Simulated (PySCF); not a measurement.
C₆H₁₂NO (doublet state).
Z-matrix (Å and degrees, GFN2-xTB geometry), rows numbered from 1:
```
C 
C   1  1.4728
C   2  1.4304  1  119.96
O   3  1.2344  2  122.09  1     2.16
N   3  1.3804  2  117.62  1  -177.81
C   5  1.4407  3  124.02  2     0.22
C   5  1.4451  3  118.26  2  -174.06
C   7  1.5280  5  112.29  3   102.55
H   1  1.0937  2  110.89  3  -117.00
H   1  1.0874  2  109.51  3     3.75
H   1  1.0931  2  110.73  3   125.09
H   2  1.0760  1  118.27  3   176.88
H   6  1.0950  5  112.05  3   -68.77
H   6  1.0887  5  108.62  3   171.74
H   6  1.0920  5  110.96  3    53.22
H   7  1.0954  5  109.04  3  -135.00
H   7  1.0921  5  106.53  3   -17.36
H   8  1.0870  7  109.77  5   -59.01
H   8  1.0866  7  109.82  5  -178.46
H   8  1.0881  7  111.16  5    61.34
```

The hyperfine couplings belong to this conformer and change with its torsions.

Identity: `C[CH]C(=O)N(C)CC` [radical].

Method used: PySCF 2.14.0, UKS B3LYP, pcH-1 on C H N O, non-relativistic, mean-field spin-orbit, GIAO. One conformer (not necessarily the lowest) at the GFN2-xTB geometry, without solvent, vibrations or thermal averaging. The geometry wasn't refined by DFT: couplings that depend on bond lengths, twists or pyramidal angles can differ widely from those at the functional's own minimum. Stability of the SCF solution: not tested.

Where do the isotropic ENDOR lines of N5, H9/H10/H11, H12, H16/H17 and H13/H14/H15 fall at 3360.3 mT, to first order?

ν± = |νn ± a/2|, one line for each electron-spin manifold; νn = |g_N| × 7.62259 MHz/T × B.

```json
{"nuclei": "N5", "isotope": "14N", "g_N": "0.4038", "νn (MHz)": "10.34", "a_iso (MHz)": "2.48", "lower line (MHz)": "9.10", "upper line (MHz)": "11.58"}
{"nuclei": "H9/H10/H11", "isotope": "1H", "g_N": "5.5857", "νn (MHz)": "143.07", "a_iso (MHz)": "72.28", "lower line (MHz)": "106.93", "upper line (MHz)": "179.21"}
{"nuclei": "H12", "isotope": "1H", "g_N": "5.5857", "νn (MHz)": "143.07", "a_iso (MHz)": "-54.46", "lower line (MHz)": "115.84", "upper line (MHz)": "170.30"}
{"nuclei": "H16/H17", "isotope": "1H", "g_N": "5.5857", "νn (MHz)": "143.07", "a_iso (MHz)": "4.42", "lower line (MHz)": "140.86", "upper line (MHz)": "145.28"}
{"nuclei": "H13/H14/H15", "isotope": "1H", "g_N": "5.5857", "νn (MHz)": "143.07", "a_iso (MHz)": "1.77", "lower line (MHz)": "142.19", "upper line (MHz)": "143.96"}
```

Which pairs are centred on the nuclear Larmor frequency, and which on half the coupling?

Centred on νn, since |a| < 2νn: N5, H9/H10/H11, H12, H16/H17 and H13/H14/H15. No pair has |a| > 2νn.

Nuclei that the bonding pattern makes equivalent are averaged, as if the motion that swaps them (rotation, inversion, ring flip) were fast. The three 1H nuclei of mean +72.3 MHz run from 2.4 to 112.8 MHz in the frozen geometry. The 1H value of +4.4 MHz is a mean of couplings from 1.4 to 7.4 MHz in this one geometry, not an average over conformers.

Largest spin populations (Mulliken): C2 (+0.89), O4 (+0.14), C3 (-0.08) and C1 (-0.07). The angles at C2 add up to 359.9°, so it is planar; its axial dipolar tensor and the negative coupling of its proton fit spin in a p orbital normal to that plane.

Hardware: one thread, Arm Neoverse V1 (aarch64), shared host with 64 logical CPUs at a one-minute load of 54. Cost: 2.2 min wall (grids of density and orbitals included), 1.1 GiB resident at most.
